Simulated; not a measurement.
Program: an electronic-structure code. Geometries: PBE0-D4/def2-TZVP. ΔE: electronic, gas phase. CBS: MP2 limit from def2 TZ/QZ plus the TZ coupled-cluster correction, frozen cores. DFT in def2-TZVPP. No spin–orbit coupling; open shells (•) take unrestricted orbitals. For Ga outer-core shells are correlated without core-valence functions, which leaves a few kJ/mol of doubt a bond. Scalar relativity is left out up to krypton. One conformer a species, not always the lowest.

Reaction (homolysis of the Ga–O bond): `C[O][Ga]([F])[F]` → `[F][Ga][F]`• + `C[O]`•

`C[O][Ga]([F])[F]`:

Cartesian coordinates in Å:
```
C -0.710 0.234 -1.031
O 0.494 0.562 -0.359
Ga 0.948 -0.170 1.164
F -0.065 -1.351 1.942
F 2.424 0.252 1.959
H -0.470 -0.154 -2.024
H -1.311 1.140 -1.147
H -1.310 -0.514 -0.503
```

`[F][Ga][F]`•:

```xyz
3

F    -1.113   -1.045    0.050
Ga    0.435   -0.298   -0.313
F     0.678    1.343    0.263
```

`C[O]`•:

Cartesian coordinates in Å:
```
C -0.037 -0.008 -0.038
O 0.952 0.901 0.141
H 0.015 -0.675 0.845
H 0.114 -0.651 -0.918
H -1.044 0.433 -0.031
```

```tsv
level	ΔE (eV)
BLYP	3.34
HF/def2-SVP	2.69
```

What does CCSD(T)/CBS give? (An estimate is asked.)

The calculation gave: +4.14 eV. The listed levels differ from it by -0.80, -1.45 eV.

Largest T1 diagnostic among the species: 0.019.

From BLYP to BHLYP (50 % exact exchange), in def2-TZVPP and without D4, ΔE moves by +0.16 eV. The D4 term adds +0.11 eV with B3LYP and +0.06 eV with PBE0; it sums over pairs of atoms, weighted by their polarisabilities, and B3LYP, whose exchange is more repulsive, gets the larger term. At CCSD(T), def2-SVP lies −0.19 eV from the extrapolated value and def2-TZVPP −0.12 eV: correlation converges slowly with the basis, and small sets miss more of it in the bonded molecule than in its fragments.

B3LYP here is the variant with VWN-RPA as its local correlation; programs differ in this.

CCSD(T)/CBS has its own doubt, a few kJ/mol and more with outer-core shells, so smaller differences from it don't rank the levels.

Wall times of runs on species here (3 to 8 atoms): PBE0-D4/def2-TZVPP single point (3 runs), 3.4 to 7 s each; CCSD(T)/def2-SVP single point (3 runs), 1.2 to 17 s each; PBE0-D4/def2-TZVP vibrational analysis (3 runs), 17 s to 5.2 min each; CCSD(T)/def2-TZVPP single point (3 runs), 9.5 s to 3.3 min each; PBE0-D4/def2-TZVP relaxation (3 runs), 19 s to 2 min each. They ran on 2 to 4 threads (processor not recorded). The program was a development build.
